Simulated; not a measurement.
Results of a calculation; reference values are marked as such.
Fractional charge and spin in the 6p shell of plutonium: the spin-up occupation runs from 2 to 3 and the spin-down occupation from 2 to 3; the fullest corner is Pu, [Hg] 5f(up 3, down 3) 7s2 6p(up 3, down 3). Level of theory: scalar-relativistic Kohn-Sham, LDA (Slater exchange, Perdew-Wang correlation), spin-polarised, spherical densities, finite nucleus; Fermi nuclear charge, rms radius of each element as measured or else 0.836 A^(1/3) + 0.57 fm (a radial shooting solver on a logarithmic mesh with Libxc functionals). Energy (eV) minus the two flat planes that join the four corners (they meet along the diagonal where the two added fractions sum to one electron); zero is where a piecewise linear energy would lie.

\begin{tabular}{lrrrrr}
down \ up & 2 & 2.25 & 2.5 & 2.75 & 3 \\ \hline
2 & 0.000 & -0.978 & -1.296 & -0.965 & 0.000 \\
2.25 & -0.978 & -1.257 & -0.888 & 0.113 & -0.870 \\
2.5 & -1.296 & -0.888 & 0.150 & -0.796 & -1.145 \\
2.75 & -0.965 & 0.113 & -0.796 & -1.109 & -0.847 \\
3 & 0.000 & -0.870 & -1.145 & -0.847 & 0.000 \\
\end{tabular}

Corners above the fullest one (they belong to Pu+ and the next ion): (up 3, down 2) 26.946 eV, (up 2, down 3) 26.946 eV, (up 2, down 2) 64.296 eV. With half an added electron in each spin the energy lies 0.150 eV from the planes, and with half an added electron in spin up alone -1.296 eV. The planes are only a guide here: the flat-plane condition holds for ground states with one frontier orbital, while this shell lies below other occupied shells, so the corners above the fullest one are inner-hole states and not the ground states of those ions.

Time and hardware: 15 timed runs behind this took 0.44 to 5.5 s of wall time each (median 0.44 s), on one thread (processor not recorded).
